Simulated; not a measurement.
Reactions of `C#CC[CH2][GeH3]`.

Calculated with an electronic-structure code (gas phase, PBE0-D4/def2-TZVP geometries, no zero-point term in ΔE). CCSD(T)/CBS is the MP2 limit (def2-TZVPP, def2-QZVPP) plus CCSD(T) − MP2 in def2-TZVPP, frozen cores. This one scheme is used for every species. DFT in def2-TZVPP. For Br, Ge, Se outer-core shells are correlated without core-valence functions, which leaves a few kJ/mol of doubt a bond. Scalar relativity is left out up to krypton. One conformer a species, not always the lowest.

| reaction | PBE-D4 (kcal/mol) | CCSD(T)/CBS(def2) (kcal/mol) |
| --- | --- | --- |
| `C#CC[CH2][GeH3]` + CH₃NH₂ → `C#CNC` + `C[CH2][GeH3]` | 3.3 | 7.0 |
| `C#CC[CH2][GeH3]` + `[Cl][GeH3]` → `[Cl][GeH2][GeH3]` + `C#CCC` | -14.5 | -12.2 |
| `C#CC[CH2][GeH3]` + `NC(=O)S` → `O=C(S)[NH][GeH3]` + `C#CCC` | -9.7 | -10.7 |
| `C#CC[CH2][GeH3]` + `O[SiH2]F` → `F[SiH2][O][GeH3]` + `C#CCC` | -12.1 | -13.1 |
| `C#CC[CH2][GeH3]` + H₂Se → `C#CC[SeH]` + `[CH3][GeH3]` | 0.0 | 1.4 |
| `C#CC[CH2][GeH3]` + `OBF` → `C#CB(O)F` + `C[CH2][GeH3]` | -13.9 | -13.9 |
| `C#CC[CH2][GeH3]` + H₂O → `C#CCO` + `[CH3][GeH3]` | 9.9 | 12.8 |
| `C#CC[CH2][GeH3]` + `C1=CN1` → `[GeH3][N]1C=C1` + `C#CCC` | -1.7 | -0.8 |
| `C#CC[CH2][GeH3]` + HBr → `[GeH3][CH2]CBr` + `C#C` | 7.2 | 6.0 |
| `C#CC[CH2][GeH3]` + `SS` → `S[S][GeH3]` + `C#CCC` | -16.9 | -15.3 |

Largest T1 diagnostic: 0.015, for `NC(=O)S`.

Wall-clock times of runs on species here (2 to 13 atoms): PBE0-D4/def2-TZVPP single point (25 runs), 0.2 to 11 s each on 2 to 4 threads, plus one NVIDIA H100 GPU for one of the runs; PBE0-D4/def2-TZVP vibrational analysis (23 runs), 0.8 s to 3.6 min each on 2 to 4 threads. They ran on various AMD EPYC, Arm Neoverse and Intel Xeon processors (where recorded). Some hosts and some GPUs were shared with other jobs. The program was a development build.
